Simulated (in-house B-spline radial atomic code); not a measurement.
# Ionising Db4+ with different functionals

Computed with a B-spline radial code for spherical atoms: four-component Dirac-Coulomb Hamiltonian, Fermi nucleus of rms radius 5.95995 fm, spin-restricted, spherical fractional occupations for the functionals, and exact exchange of hybrids averaged over the configuration. The ionisation energy is the difference of two self-consistent energies, [Rn] 5f14 6d1 → [Rn] 5f14, without Breit or QED terms; ε is the level of the shell that loses the electron (mean over j). The electron is taken from both j subshells in proportion to 2j + 1, so the result is a j average, not the step between ground levels.

| method | rung | ΔSCF (eV) | -ε(6d) (eV) |
| --- | --- | --- | --- |
| BHandHLYP | global hybrid | 43.82 | 41.07 |
| B3LYP | global hybrid | 43.95 | 39.43 |
| PBE0 | global hybrid | ? | ? |
| CAM-B3LYP | range-separated hybrid | ? | ? |

(1) What does CAM-B3LYP give?

(2) What does PBE0 give?

(3) Among the functionals, which spreads more, the ΔSCF values or the orbital energies?

(4) How do they compare with the NIST value?

Results:

(1) ΔSCF 43.98 eV, and -ε(6d) = 41.20 eV.

(2) ΔSCF 43.69 eV, and -ε(6d) = 39.51 eV.

(3) The orbital energies: ΔSCF values span about 0.29 eV and the orbital energies 1.77 eV; here energy differences depend much less on the functional than eigenvalues do.

(4) NIST lists 43 eV ± 1.9 (tabulated theory, ground level to ground level). Errors run from +0.69 to +0.98 eV; all lie within about twice that uncertainty, so the table can't rank the methods.

Timing: 4 timed runs behind this needed 5.2 to 25 s of wall time each, on one thread (processor not recorded).
